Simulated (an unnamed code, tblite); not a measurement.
Forces on Nb(NMe)(NH2)3 (CH9N4Nb) at its PBE0-D4/def2-SVP geometry. Total charge 0; singlet.

In the def2 sets Nb takes a core potential; there is no spin–orbit coupling. The xTB rows come from tblite.

GFN1-xTB (tblite), largest force 1.40 eV/Å:

```xyz
15
positions Å, forces eV/Å
Nb    0.166   -0.396    0.442    0.376   -0.899    1.001
N    -0.306    0.731   -0.814   -0.173    0.414   -0.461
C    -0.688    1.642   -1.829   -0.124    0.297   -0.330
H    -1.359    2.429   -1.437    0.142   -0.208    0.029
H     0.190    2.148   -2.271   -0.106   -0.164    0.162
H    -1.223    1.133   -2.652    0.120    0.000    0.224
N    -1.351   -0.542    1.727    0.420   -0.030   -0.450
H    -2.306   -0.229    1.579    0.229   -0.022    0.104
H    -1.231   -0.765    2.713   -0.016    0.099   -0.256
N     1.796    0.334    1.328   -0.556   -0.168   -0.206
H     2.504   -0.251    1.769   -0.175    0.143   -0.157
H     2.156    1.281    1.255   -0.009   -0.252   -0.013
N     0.543   -2.150   -0.430   -0.017    0.564    0.248
H     0.429   -3.045    0.041   -0.013    0.243   -0.128
H     0.681   -2.319   -1.422   -0.098   -0.017    0.232
```

GFN2-xTB (tblite), largest force 1.11 eV/Å:

```
Nb 0.300 -0.717 0.798
N -0.274 0.655 -0.730
C -0.085 0.202 -0.225
H 0.135 -0.196 0.025
H -0.102 -0.154 0.152
H 0.113 0.001 0.211
N 0.099 0.105 -0.219
H -0.113 0.017 0.103
H -0.037 -0.059 0.042
N -0.186 0.026 -0.183
H 0.029 0.006 0.076
H 0.137 0.055 0.042
N -0.072 0.251 -0.023
H 0.055 -0.059 0.007
H 0.002 -0.134 -0.076
```

PBE-D4/def2-TZVP (unnamed code), largest force 0.66 eV/Å:

```
Nb 0.167 -0.401 0.446
N -0.178 0.426 -0.474
C -0.093 0.220 -0.245
H 0.013 -0.021 -0.004
H -0.016 -0.012 0.015
H 0.014 0.006 0.020
N -0.276 -0.042 0.195
H -0.063 0.037 -0.027
H 0.026 -0.020 0.084
N 0.258 0.148 0.166
H 0.053 -0.064 0.034
H 0.015 0.073 -0.025
N 0.093 -0.285 -0.161
H -0.015 -0.070 0.054
H -0.001 0.007 -0.078
```

Wall time with 15 atoms in the input: PBE-D4/def2-TZVP single point in the unnamed code, 4.5 s on 2 threads, on AMD EPYC 7R13. The hosts were shared with other jobs. The unnamed code was a development build.
